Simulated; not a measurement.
## Redistribution: C2BrF5 + C2H3F → C2HF5 + C2H2BrF

Species: C2BrF5 (bromopentafluoroethane) `FC(F)(F)C(F)(F)Br`, singlet; C2H3F `C=CF`, singlet; C2HF5 `FC(F)C(F)(F)F`, singlet; C2H2BrF `C=C(F)Br`, singlet. The partners trade Br for H; both sit on C, so the bond types are kept.

Shapes, held fixed at every level: PBE0-D4/def2-TZVP. Programs: an electronic-structure code. Electronic energies: no zero-point or thermal term.

```json
{"level": "HF/def2-SVP", "kind": "Hartree–Fock", "ΔE (kJ/mol)": "-20.2", "less CCSD(T)/def2-TZVPP": "-7.6", "core time (sum over the molecules)": "–"}
{"level": "SPW92/def2-TZVPP", "kind": "LDA", "ΔE (kJ/mol)": "-7.9", "less CCSD(T)/def2-TZVPP": "+4.7", "core time (sum over the molecules)": "13 s"}
{"level": "BHLYP-D4/def2-TZVPP", "kind": "global hybrid", "ΔE (kJ/mol)": "-13.1", "less CCSD(T)/def2-TZVPP": "-0.5", "core time (sum over the molecules)": "35 s"}
{"level": "wB97M-V/def2-TZVPP", "kind": "range-separated hybrid", "ΔE (kJ/mol)": "-8.3", "less CCSD(T)/def2-TZVPP": "+4.3", "core time (sum over the molecules)": "2 min"}
{"level": "wB97X-V/def2-TZVPP", "kind": "range-separated hybrid", "ΔE (kJ/mol)": "-10.3", "less CCSD(T)/def2-TZVPP": "+2.3", "core time (sum over the molecules)": "84 s"}
{"level": "B2PLYP/def2-TZVPP", "kind": "double hybrid", "ΔE (kJ/mol)": "-14.4", "less CCSD(T)/def2-TZVPP": "-1.8", "core time (sum over the molecules)": "70 s"}
{"level": "CCSD(T)/def2-TZVPP", "kind": "coupled cluster or CI", "ΔE (kJ/mol)": "-12.6", "less CCSD(T)/def2-TZVPP": "0.0", "core time (sum over the molecules)": "17 min"}
```

The highest level, CCSD(T)/def2-TZVPP, gives ΔE = -12.6 kJ/mol; the levels span -20.2 to -7.9. The column of differences is taken from that level and isn't an error. No measured value is set beside it here. Relativity is left out for Br unless named. Correlated rows may include outer-core shells of Br, which these sets cover unevenly. Core time is wall time times threads, on shared x86 and Arm servers, and rough.

Time and hardware: 31 timed runs behind this (inputs of 6 to 8 atoms) took 0.55 s to 4.1 min of wall time each (median 7 s), on 2 to 4 threads of AMD EPYC 7R13 or Arm Neoverse V1 (where recorded), plus one NVIDIA H100 GPU for 4 of the runs. Among them: BHLYP-D4/def2-TZVPP single point (4 runs), 1.1 to 7 s each on 2 to 4 threads; PBE0-D4/def2-TZVP vibrational analysis (3 runs), 30 s to 2 min each on 2 to 4 threads, plus one NVIDIA H100 GPU for one of the runs. The times give a sense of scale, and aren't a controlled comparison. Some hosts and some GPUs were shared, and the program was a development build.
